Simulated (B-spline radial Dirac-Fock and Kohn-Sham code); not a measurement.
**Kohn-Sham estimates against Dirac-Fock for the levels of Md**

System: the Md atom, configuration [Rn] 5f13 7s2.

The density-functional columns are spherical, spin-unpolarised Dirac-Kohn-Sham results without Breit or QED terms: −ε is minus the orbital energy of the initial state and ΔSCF the difference of two total energies, and "half-occupied" is minus the orbital energy with half an electron removed (Slater transition state). The reference in the last column comes from Dirac-Fock energy differences between relaxed states, corrected for Breit and QED terms. All numbers are from a radial finite-basis atomic code, in eV; a selection of levels is shown. For the 1s level of heavy atoms much of the gap between ΔSCF and the reference is the Breit and QED part, -1027.9 eV here; for other levels the error of the functional can be larger.

```csv
level,PBE −ε,PBE ΔSCF,LDA ΔSCF,LDA half-occupied,Dirac-Fock
K,145763.8,146671.0,146563.4,146565.0,145525.7
L1,28239.7,28413.3,28395.6,28395.5,28401.1
L2,27366.6,27599.9,27590.3,27590.1,27441.9
L3,21208.3,21375.3,21372.4,21372.2,21359.4
M1,7331.4,7381.3,7376.6,7376.4,7450.4
M2,6921.2,6976.3,6974.2,6974.0,7012.8
M3,5468.0,5512.4,5511.9,5511.8,5566.4
M4,4822.2,4877.3,4877.6,4877.4,4895.5
M5,4545.2,4596.9,4597.3,4597.1,4622.7
N1,1962.6,1982.6,1980.5,1980.4,2033.9
N2,1770.1,1790.5,1789.5,1789.4,1830.1
N3,1373.9,1391.3,1390.6,1390.5,1432.5
N4,1070.2,1088.2,1088.1,1088.0,1113.7
N5,1000.3,1017.5,1017.5,1017.4,1043.5
O1,451.0,460.2,460.6,460.4,479.2
O2,370.8,379.8,380.4,380.3,393.3
O3,267.4,275.5,275.4,275.2,291.5
O4,150.0,157.7,157.8,157.7,164.6
O5,134.7,142.3,142.3,142.2,149.3
"O6,7",5.25,11.49,11.69,11.59,8.41
P1,61.31,67.27,67.61,67.54,70.23
P2,37.44,43.08,43.46,43.39,42.44
P3,21.94,27.00,27.29,27.23,26.21
Q1,4.10,6.82,7.09,7.06,5.40
```

Q: Order the estimates of the K (1s) level by their distance from the Dirac-Fock value, nearest first.
A. LDA ΔSCF
B. LDA half-occupied
C. PBE ΔSCF
D. PBE −ε

A: D (238.0 eV), A (1037.6 eV), B (1039.3 eV), C (1145.2 eV).

An eigenvalue near the reference for a deep level is a cancellation of errors: it lacks relaxation, carries self-interaction and omits Breit and QED terms.

For the outermost level NIST gives 6.58 ± 0.07 eV (semi-empirical); the differences from it are PBE −ε -2.48, PBE ΔSCF +0.24, LDA ΔSCF +0.51, LDA half-occupied +0.48, Dirac-Fock -1.18 eV.

Values without a named source are computed, but for edge energies of neutral atoms, which are taken from tables.
